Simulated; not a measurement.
Po, 84 electrons, occupied as [Xe] 4f14 5d10 6s1.5 6p4 5f0.5 (fractional occupations, a model configuration).

Calculated with a radial shooting solver on a logarithmic mesh with Libxc functionals: Dirac Kohn-Sham, PBE, spin-unpolarised, spherical densities, point nucleus; open shells fill j = l - 1/2 first.

Energy parts (hartree):
| part | energy |
|---|---|
| total | -22247.4730 |
| kinetic | 26150.7187 |
| electron-nucleus | -56506.1755 |
| Hartree | 8514.9654 |
| exchange-correlation | -406.9816 |

Orbitals (lengths in bohr, moments of r in powers of bohr; r(max) is where P^2 peaks):
[
 {"orbital": "1s1/2", "occ.": "2", "eigenvalue (hartree)": "-3422.033", "r(max)": "0.009468", "<r^4>": "3.131e-07", "<1/r>": "105.4", "small-component weight": "1.03e-01"},
 {"orbital": "2s1/2", "occ.": "2", "eigenvalue (hartree)": "-617.1363", "r(max)": "0.05545", "<r^4>": "0.00004441", "<1/r>": "26.16", "small-component weight": "2.40e-02"},
 {"orbital": "2p1/2", "occ.": "2", "eigenvalue (hartree)": "-593.1030", "r(max)": "0.04041", "<r^4>": "0.00002605", "<1/r>": "26.08", "small-component weight": "2.40e-02"},
 {"orbital": "2p3/2", "occ.": "4", "eigenvalue (hartree)": "-502.8086", "r(max)": "0.04836", "<r^4>": "0.00004326", "<1/r>": "20.52", "small-component weight": "2.10e-02"},
 {"orbital": "3s1/2", "occ.": "2", "eigenvalue (hartree)": "-149.8596", "r(max)": "0.1561", "<r^4>": "0.001597", "<1/r>": "9.581", "small-component weight": "8.09e-03"},
 {"orbital": "3p1/2", "occ.": "2", "eigenvalue (hartree)": "-139.0125", "r(max)": "0.1452", "<r^4>": "0.001378", "<1/r>": "9.484", "small-component weight": "8.04e-03"},
 {"orbital": "3p3/2", "occ.": "4", "eigenvalue (hartree)": "-118.7249", "r(max)": "0.1612", "<r^4>": "0.002000", "<1/r>": "8.026", "small-component weight": "7.15e-03"},
 {"orbital": "3d3/2", "occ.": "4", "eigenvalue (hartree)": "-101.0600", "r(max)": "0.1250", "<r^4>": "0.001301", "<1/r>": "7.927", "small-component weight": "7.04e-03"},
 {"orbital": "3d5/2", "occ.": "6", "eigenvalue (hartree)": "-96.77761", "r(max)": "0.1293", "<r^4>": "0.001452", "<1/r>": "7.608", "small-component weight": "6.80e-03"},
 {"orbital": "4s1/2", "occ.": "2", "eigenvalue (hartree)": "-34.95729", "r(max)": "0.3500", "<r^4>": "0.03441", "<1/r>": "4.077", "small-component weight": "2.82e-03"},
 {"orbital": "4p1/2", "occ.": "2", "eigenvalue (hartree)": "-30.22282", "r(max)": "0.3472", "<r^4>": "0.03604", "<1/r>": "3.965", "small-component weight": "2.72e-03"},
 {"orbital": "4p3/2", "occ.": "4", "eigenvalue (hartree)": "-25.18985", "r(max)": "0.3793", "<r^4>": "0.05124", "<1/r>": "3.462", "small-component weight": "2.38e-03"},
 {"orbital": "4d3/2", "occ.": "4", "eigenvalue (hartree)": "-17.51775", "r(max)": "0.3697", "<r^4>": "0.05787", "<1/r>": "3.269", "small-component weight": "2.17e-03"},
 {"orbital": "4d5/2", "occ.": "6", "eigenvalue (hartree)": "-16.57897", "r(max)": "0.3793", "<r^4>": "0.06415", "<1/r>": "3.157", "small-component weight": "2.09e-03"},
 {"orbital": "4f5/2", "occ.": "6", "eigenvalue (hartree)": "-6.60201", "r(max)": "0.3325", "<r^4>": "0.08917", "<1/r>": "2.836", "small-component weight": "1.73e-03"},
 {"orbital": "4f7/2", "occ.": "8", "eigenvalue (hartree)": "-6.38236", "r(max)": "0.3369", "<r^4>": "0.09421", "<1/r>": "2.793", "small-component weight": "1.70e-03"},
 {"orbital": "5s1/2", "occ.": "2", "eigenvalue (hartree)": "-6.43620", "r(max)": "0.7540", "<r^4>": "0.7711", "<1/r>": "1.719", "small-component weight": "7.90e-04"},
 {"orbital": "5p1/2", "occ.": "2", "eigenvalue (hartree)": "-4.77127", "r(max)": "0.7871", "<r^4>": "1.014", "<1/r>": "1.599", "small-component weight": "7.01e-04"},
 {"orbital": "5p3/2", "occ.": "4", "eigenvalue (hartree)": "-3.77397", "r(max)": "0.8623", "<r^4>": "1.502", "<1/r>": "1.414", "small-component weight": "5.91e-04"},
 {"orbital": "5d3/2", "occ.": "4", "eigenvalue (hartree)": "-1.43162", "r(max)": "0.9816", "<r^4>": "3.826", "<1/r>": "1.145", "small-component weight": "4.03e-04"},
 {"orbital": "5d5/2", "occ.": "6", "eigenvalue (hartree)": "-1.30488", "r(max)": "1.011", "<r^4>": "4.421", "<1/r>": "1.102", "small-component weight": "3.78e-04"},
 {"orbital": "5f5/2", "occ.": "0.5", "eigenvalue (hartree)": "-0.01040", "r(max)": "26.90", "<r^4>": "745000", "<1/r>": "0.03976", "small-component weight": "3.52e-07"},
 {"orbital": "6s1/2", "occ.": "1.5", "eigenvalue (hartree)": "-0.74667", "r(max)": "1.783", "<r^4>": "33.10", "<1/r>": "0.6362", "small-component weight": "1.36e-04"},
 {"orbital": "6p1/2", "occ.": "2", "eigenvalue (hartree)": "-0.39178", "r(max)": "2.073", "<r^4>": "77.59", "<1/r>": "0.5201", "small-component weight": "9.00e-05"},
 {"orbital": "6p3/2", "occ.": "2", "eigenvalue (hartree)": "-0.29488", "r(max)": "2.347", "<r^4>": "133.3", "<1/r>": "0.4503", "small-component weight": "6.80e-05"}
]

The highest occupied level is 5f5/2 at -0.283 eV. The density falls to 0.001 e/bohr^3 at r = 4.54 bohr. Summed over all electrons, <r^2> = 454.7 bohr^2, which gives a Langevin (diamagnetic) susceptibility term of -360 x 10^-6 cm^3/mol.

Empty levels of this run are not shown, since the potential may be unsettled where no density lies.

The calculation behind this took 0.68 s (wall time) on one thread (processor not recorded).
